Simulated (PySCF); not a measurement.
Ga(F)2(Cl)(NH3) (ClF2GaH3N), SMILES N.[F][Ga]([F])[Cl] (of its parts, which are bonded in the computed structure), neutral, multiplicity 1.

Geometry optimised at PBE0-D3(BJ)/def2-SVP. The structure was generated by enumeration; whether it is a known compound was not checked.

Method: IEF-PCM-ωB97X/def2-SVP (PySCF).

The values are the electrostatic part of the solvation free energy, E(continuum) − E(gas) at the gas-phase geometry, in a cavity of scaled van der Waals radii (PySCF's table); cavitation and dispersion terms are not included. A continuum can't describe solvent molecules that bind to the metal. In vacuum the orbital gap is 13.04 eV. The dipole moment in vacuum is 6.50 D.

| solvent | ε | ΔG(elec) (kcal/mol) | dipole (D) | gap (eV) |
|---|---|---|---|---|
| water | 78.36 | -18.3 | 7.56 | 13.56 |
| N,N-dimethylformamide | 37.22 | -17.9 | 7.53 | 13.55 |
| acetonitrile | 35.69 | -17.9 | 7.53 | 13.55 |
